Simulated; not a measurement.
Rf I, configuration [Rn] 5f14 6d2 7s2.

Method: Dirac Kohn-Sham, LDA (Slater exchange, VWN5 correlation), spin-unpolarised, spherical densities, point nucleus; open shells fill j = l - 1/2 first; computed with a radial shooting solver on a logarithmic mesh with Libxc functionals.

Energy parts (Ry):
part                        energy
total                  -77520.3039
kinetic                103983.9599
electron-nucleus      -208644.0554
Hartree                 28315.6205
exchange-correlation    -1175.8290

Orbitals (lengths in bohr, moments of r in powers of bohr; r(max) is where P^2 peaks):
orbital,occ.,eigenvalue (Ry),<r>,r(max),<1/r>
1s1/2,2,-11588.56,0.01120,0.006313,158.2
2s1/2,2,-2273.508,0.04611,0.03965,41.20
2p1/2,2,-2198.988,0.03661,0.02711,40.96
2p3/2,4,-1669.590,0.04864,0.03778,26.30
3s1/2,2,-595.2607,0.1212,0.1131,14.66
3p1/2,2,-561.7571,0.1130,0.1038,14.51
3p3/2,4,-435.9001,0.1345,0.1247,10.60
3d3/2,4,-386.2085,0.1151,0.09487,10.51
3d5/2,6,-362.8890,0.1211,0.1002,9.846
4s1/2,2,-162.0780,0.2608,0.2506,6.265
4p1/2,2,-146.5468,0.2575,0.2456,6.136
4p3/2,4,-111.7639,0.2980,0.2848,4.798
4d3/2,4,-88.18609,0.2905,0.2709,4.630
4d5/2,6,-82.18773,0.3018,0.2815,4.394
4f5/2,6,-51.09582,0.2827,0.2328,4.167
4f7/2,8,-49.39095,0.2880,0.2373,4.079
5s1/2,2,-38.39199,0.5246,0.5052,2.866
5p1/2,2,-31.84984,0.5383,0.5139,2.745
5p3/2,4,-22.46896,0.6223,0.5905,2.225
5d3/2,4,-13.14253,0.6730,0.6196,2.009
5d5/2,6,-11.77816,0.7008,0.6429,1.910
6s1/2,2,-5.63616,1.142,1.046,1.196
6p1/2,2,-3.61478,1.261,1.125,1.068
6p3/2,4,-2.10837,1.545,1.346,0.8384
5f5/2,6,-1.34055,0.9315,0.7358,1.426
5f7/2,8,-1.12111,0.9627,0.7517,1.381
7s1/2,2,-0.42911,3.285,2.759,0.3839
6d3/2,2,-0.19070,2.688,1.884,0.4928
6d5/2,0,-0.12793,3.031,2.050,0.4398

The highest occupied level is 6d3/2 at -2.595 eV. The density falls to 0.001 e/bohr^3 at r = 4.94 bohr. For comparison, the ionisation energy in NIST's Atomic Spectra Database is 6.02 eV (theoretical). In exact Kohn-Sham theory the highest level is minus the ionisation energy, but local and semilocal functionals leave it too shallow, through self-interaction and a potential that decays too fast; potentials with the right tail come closer.

Beside tabulated values, note that spin-unpolarised runs miss the spin-polarisation part of the exchange energy of open shells.

The run behind this took 0.35 s of wall time on one thread (processor not recorded).
